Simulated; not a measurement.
Values are calculated unless marked as measured or tabulated.
All-electron atom: Cu+ in [Ne] 3s1 3p6 3d10 4s1 (not the ground configuration). Code: a radial shooting solver on a logarithmic mesh with Libxc functionals. Model: non-relativistic Kohn-Sham, r2SCAN, spin-polarised, spherical densities, point nucleus; open shells are filled with parallel spins first; meta-GGA in the generalised Kohn-Sham scheme.

Unscreened Slater integrals over Kohn-Sham orbitals (cm^-1). They are taken over the spin-up orbitals.

| integral | value |
|---|---|
| F0(4s,4s) | 79977 |
| F0(4s,3d) | 101420 |
| G2(4s,3d) | 10929 |
| F0(4s,3p) | 103320 |
| G1(4s,3p) | 5474.8 |
| F0(4s,3s) | 103600 |
| G0(4s,3s) | 3961.2 |
| F0(3d,3d) | 224830 |
| F2(3d,3d) | 102650 |
| F4(3d,3d) | 63621 |
| F0(3d,3p) | 243090 |
| F2(3d,3p) | 113960 |
| G1(3d,3p) | 140650 |
| G3(3d,3p) | 85238 |
| F0(3d,3s) | 247130 |
| G2(3d,3s) | 106220 |
| F0(3p,3p) | 266140 |
| F2(3p,3p) | 133120 |
| F0(3p,3s) | 270800 |
| G1(3p,3s) | 179300 |
| F0(3s,3s) | 275880 |

The run behind this took 0.15 s of wall time on one thread (processor not recorded).
